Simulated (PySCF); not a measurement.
Order these species by their calculated properties.

Each SMILES stands for a single optimised conformer of the isolated species, non-relativistic unless stated. Electronic properties by PySCF.

The conformers computed, where there is a choice (atom-mapped SMILES and torsion angles):
- `[CH2:1]=[CH:2]/[CH:3]=[C:4](/[CH:5]=[CH2:6])[CH2:7][NH2:8]`: C1–C2–C3–C4 178°, C3–C4–C5–C6 170°, C3–C4–C7–N8 -106°, H–N8–C7–C4 177°, H–N8–C7–C4 58°
- `[SiH3:1][O:2][CH:3]1[CH2:4][CH2:5]1`: Si1–O2–C3–C4 -143°
- `[F:1][C@@H:2]([CH2:3][Cl:4])[Si:5]([Cl:6])([Cl:7])[Cl:8]`: F1–C2–C3–Cl4 -71°, F1–C2–Si5–Cl6 175°
- `[H]/[N:4]=[CH:3]/[C:2](=[CH2:1])/[CH:5]=[CH:6]/[CH2:7][CH3:8]`: C1–C2–C3–N4 -21°, C1–C2–C5–C6 167°, C5–C6–C7–C8 -118°
- `[CH3:1][CH2:2]/[CH:3]=[CH:4]/[SiH2:5][CH2:6][F:7]`: C1–C2–C3–C4 -120°, C3–C4–Si5–C6 -135°, C4–Si5–C6–F7 -59°

The conformers of `C[C@@H]1C[C@H](F)[C@@H]2O[C@@H]21` aren't listed.

Problem. Rank by smallest rotational constant, lowest first (GFN2-xTB).
A. `[SiH3]OC1CC1`
B. `F[C@@H](CCl)[Si](Cl)(Cl)Cl`
C. `C=C/C=C(/C=C)CN`
D. `C(=N\[H])/C(=C)/C=C/CC`

Solution. B (0.473 GHz), D (0.789 GHz), C (0.944 GHz), A (2.024 GHz).

Problem. Rank by HOMO–LUMO gap, highest first (PBE0/def2-SVPD at GFN2-xTB geometries).
A. `CC/C=C/[SiH2]CF`
B. `[H]/N=C/C(=C)/C=C/CC`
C. `C[C@@H]1C[C@@H]([C@@H]2O[C@H]12)F`
D. `C1CC1O[SiH3]`
E. `C=C/C(CN)=C/C=C`

Solution. C (8.53 eV), D (7.94 eV), A (7.27 eV), B (5.18 eV), E (4.79 eV).

Problem. Rank by HOMO energy, highest first (PBE0/def2-SVPD at GFN2-xTB geometries).
A. `CC/C=C/[SiH2]CF`
B. `[H]/N=C/C(=C)/C=C/CC`
C. `C=C/C=C(/C=C)CN`
D. `C[C@@H]1C[C@H](F)[C@@H]2O[C@@H]21`

Solution. C (-6.17 eV), B (-6.59 eV), A (-7.56 eV), D (-7.88 eV).

Problem. Give the two extremes of that set in hartree.

Solution. `C[C@@H]1C[C@H](F)[C@@H]2O[C@@H]21`: -0.290 Eh; `C=C/C=C(/C=C)CN`: -0.227 Eh.

Problem. Rank by static isotropic polarisability, lowest first (PBE0/def2-SVPD at GFN2-xTB geometries).
A. `C=C/C=C(/C=C)CN`
B. `C[C@@H]1C[C@H](F)[C@@H]2O[C@@H]21`
C. `[H]/N=C/C(=C)/C=C/CC`
D. `CC/C=C/[SiH2]CF`
E. `[SiH3]OC1CC1`

Solution. E (63.6 au), B (69.4 au), D (91.9 au), C (99.2 au), A (110.1 au).

Problem. Give the two extremes of that set as polarisability volumes in Å³.

Solution. `[SiH3]OC1CC1`: 9.43 Å³; `C=C/C=C(/C=C)CN`: 16.31 Å³.

Problem. Rank by lowest triplet excitation (Tamm–Dancoff), lowest first (TDA PBE0/def2-SVPD at GFN2-xTB geometries).
A. `C[C@@H]1C[C@H](F)[C@@H]2O[C@@H]21`
B. `CC/C=C/[SiH2]CF`
C. `C=C/C=C(/C=C)CN`
D. `[SiH3]OC1CC1`
E. `N(=C\C(/C=C/CC)=C)/[H]`

Solution. C (2.49 eV), E (2.76 eV), B (4.25 eV), D (6.48 eV), A (7.31 eV).

Problem. Rank by electronic spatial extent ⟨r²⟩ about the centre of nuclear charge, highest first (PBE0/def2-SVPD at GFN2-xTB geometries).
A. `[SiH3]OC1CC1`
B. `[H]/N=C/C(/C=C/CC)=C`
C. `CC/C=C/[SiH2]CF`
D. `C=C/C=C(/C=C)CN`

Solution. C (1631 bohr²), B (1480 bohr²), D (1263 bohr²), A (647 bohr²).

Problem. Give the two extremes of that set in Å².

Solution. `[SiH3]OC1CC1`: 181 Å²; `CC/C=C/[SiH2]CF`: 457 Å².

Run times: 6 timed runs behind this (inputs of 11 to 19 atoms) needed 33 s to 2.2 min of wall time each (median 48 s), on one thread of various AMD EPYC, Arm Neoverse and Intel Xeon processors. The hosts were shared, so the times are rough.
